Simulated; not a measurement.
Problem. The mean radii <r> (bohr) of the occupied orbitals of an atom or ion are listed with their occupations. All-electron calculation, scalar-relativistic Kohn-Sham, SCAN, spin-polarised, spherical densities, finite nucleus; meta-GGA in the generalised Kohn-Sham scheme; Fermi nuclear charge, rms radius of each element as measured or else 0.836 A^(1/3) + 0.57 fm. Program: a radial shooting solver on a logarithmic mesh with Libxc functionals.

| orbital | occ. | <r> |
|---|---|---|
| 1s up | 1 | 0.01105 |
| 1s down | 1 | 0.01105 |
| 2s up | 1 | 0.04632 |
| 2s down | 1 | 0.04632 |
| 2p up | 3 | 0.04520 |
| 2p down | 3 | 0.04520 |
| 3s up | 1 | 0.1202 |
| 3s down | 1 | 0.1202 |
| 3p up | 3 | 0.1278 |
| 3p down | 3 | 0.1278 |
| 3d up | 5 | 0.1174 |
| 3d down | 5 | 0.1174 |
| 4s up | 1 | 0.2571 |
| 4s down | 1 | 0.2571 |
| 4p up | 3 | 0.2832 |
| 4p down | 3 | 0.2832 |
| 4d up | 5 | 0.2926 |
| 4d down | 5 | 0.2926 |
| 4f up | 7 | 0.2807 |
| 4f down | 7 | 0.2807 |
| 5s up | 1 | 0.5164 |
| 5s down | 1 | 0.5165 |
| 5p up | 3 | 0.5889 |
| 5p down | 3 | 0.5889 |
| 5d up | 5 | 0.6731 |
| 5d down | 5 | 0.6729 |
| 6s up | 1 | 1.119 |
| 6s down | 1 | 1.114 |
| 6p up | 3 | 1.422 |
| 6p down | 3 | 1.403 |
| 5f up | 7 | 0.8993 |
| 5f down | 7 | 0.8925 |
| 7s up | 1 | 2.704 |
| 6d up | 2 | 2.143 |

Name the element and its charge. Open shells, if any, are filled with parallel spins first.

Solution. Z = 105, dubnium, charge +2: Db2+ in [Rn] 5f14 6d2 7s1. The 1s radius gives Z: for a bare nucleus <r> = (2 gamma + 1)/(2Z) with gamma = sqrt(1 - (Z/c)^2), 0.01088 bohr for Z = 105, and screening makes it slightly larger (0.01105 here). The occupations add up to 103, and the charge is Z minus that.

Time and hardware: the calculation behind this took 0.31 s on one thread (processor not recorded).
